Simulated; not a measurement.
Reaction (formal exchange of groups at a C–C bond): `C[CH2][Zn][NH2]` + `C=O` → `[NH2][Zn][CH2]C=O` + CH₄

Program: an electronic-structure code. Geometries: PBE0-D4/def2-TZVP. ΔE: electronic, gas phase. CCSD(T)/CBS is the MP2 limit (def2-TZVPP, def2-QZVPP) plus CCSD(T) − MP2 in def2-TZVPP, frozen cores. This one scheme is used for every species. DFT in def2-TZVPP. Scalar relativity is left out up to krypton. One conformer a species, not always the lowest.

`C[CH2][Zn][NH2]`:

```xyz
11

C     0.740   -0.909   -1.396
C    -0.510   -0.794   -0.524
Zn   -0.443    0.566    0.858
N    -0.492    1.810    2.189
H     1.628   -1.150   -0.806
H     0.635   -1.693   -2.153
H     0.955    0.022   -1.927
H    -0.718   -1.752   -0.036
H    -1.387   -0.588   -1.148
H    -0.517    2.790    1.949
H     0.107    1.697    2.994
```

`C=O`:

Z-matrix (Å, degrees):
```
C
O 1 1.195
H 1 1.109 2 122.0
H 1 1.109 2 122.0 3 -180.0
```

`[NH2][Zn][CH2]C=O`:

Cartesian coordinates in Å:
```
N 2.292 -0.449 1.229
Zn 0.807 0.091 0.336
C -0.687 0.786 -0.713
C -1.756 -0.226 -0.733
O -1.882 -1.096 -1.560
H 2.368 -0.249 2.215
H 2.642 -1.381 1.062
H -1.014 1.713 -0.237
H -0.299 0.975 -1.717
H -2.473 -0.164 0.117
```

CH₄:

Z-matrix (Å, degrees):
```
C
H 1 1.090
H 1 1.090 2 109.5
H 1 1.090 2 109.5 3 -120.0
H 1 1.090 2 109.5 3 120.0
```

```
             level  ΔE (kJ/mol)
           PBE0-D4        -83.0
           ωB97X-V        -78.3
            B2PLYP        -79.9
     HF/def2-TZVPP        -80.0
    MP2/def2-TZVPP        -78.4
   CCSD/def2-TZVPP        -74.2
CCSD(T)/def2-TZVPP        -75.5
SCS-MP2/def2-QZVPP        -74.1
```

Q: What does CCSD(T)/CBS give? (Estimate.)

A: The calculation gave: -75.6 kJ/mol. The listed levels differ from it by -7.4, -2.7, -4.3, -4.4, -2.8, 1.4, 0.1, 1.5 kJ/mol.

Largest T1 diagnostic among the species: 0.016.

Wall-clock times of runs on species here (4 to 11 atoms): CCSD(T)/def2-TZVPP single point (2 runs), 0.55 to 1 s each on 2 threads; wB97X-V/def2-TZVPP single point (4 runs), 0.75 to 9 s each on 2 to 4 threads; PBE0-D4/def2-TZVP vibrational analysis (3 runs), 1.7 s to 2.7 min each on 2 to 4 threads; PBE0-D4/def2-TZVP relaxation (4 runs), 0.85 to 53 s each on 2 to 4 threads. They ran on AMD EPYC 7B13 or Arm Neoverse V1 (where recorded). Some hosts were shared, so the times are rough. The program was a development build.
